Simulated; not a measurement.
Species: the palladium ion Pd5+. Configuration: [Kr] 4d5.

All-electron calculation, scalar-relativistic Kohn-Sham, BLYP, spin-polarised, spherical densities, point nucleus; open shells are filled with parallel spins first (spin-orbit coupling, left out, can overturn this in heavy ions). Program: a radial shooting solver on a logarithmic mesh with Libxc functionals.

Energy parts (eV):
| part | energy |
|---|---|
| total | -137148.203 |
| kinetic | 142277.026 |
| electron-nucleus | -328194.275 |
| Hartree | 52634.057 |
| exchange-correlation | -3865.010 |

Orbitals (lengths in bohr, moments of r in powers of bohr; <r^-3> diverges for s and p1/2):
orbital	occ.	eigenvalue (eV)	<r^-3>	<r>
1s down	1	-24249.60	-	0.03185
1s up	1	-24249.60	-	0.03185
2s up	1	-3609.256	-	0.1383
2s down	1	-3608.138	-	0.1383
2p up	3	-3244.332	3505	0.1206
2p down	3	-3243.480	3506	0.1206
3s up	1	-715.0693	-	0.3793
3s down	1	-714.4948	-	0.3792
3p up	3	-595.2466	619.3	0.3786
3p down	3	-594.5926	618.8	0.3785
3d up	5	-405.0880	84.36	0.3573
3d down	5	-404.0772	84.31	0.3572
4s up	1	-162.8827	-	0.9260
4s down	1	-158.3307	-	0.9238
4p up	3	-127.6069	107.5	1.001
4p down	3	-122.9494	108.5	1.001
4d up	5	-75.5943	10.50	1.200
4d down	0	-71.1541	10.34	1.218
5s up	0	-54.8110	-	2.096
5s down	0	-53.2758	-	2.147
5p up	0	-45.0710	21.64	2.342
5d up	0	-31.1973	2.201	2.944
4f up	0	-30.7056	0.4799	2.097

The highest occupied level is 4d up at -75.594 eV. The density falls to 0.001 e/bohr^3 at r = 2.76 bohr. Summed over all electrons, <r^2> = 20.13 bohr^2, which gives a Langevin (diamagnetic) susceptibility term of -15.9 x 10^-6 cm^3/mol. Spin moment in Bohr magnetons: 5.

The calculation behind this took 0.21 s of wall time on one thread (processor not recorded).
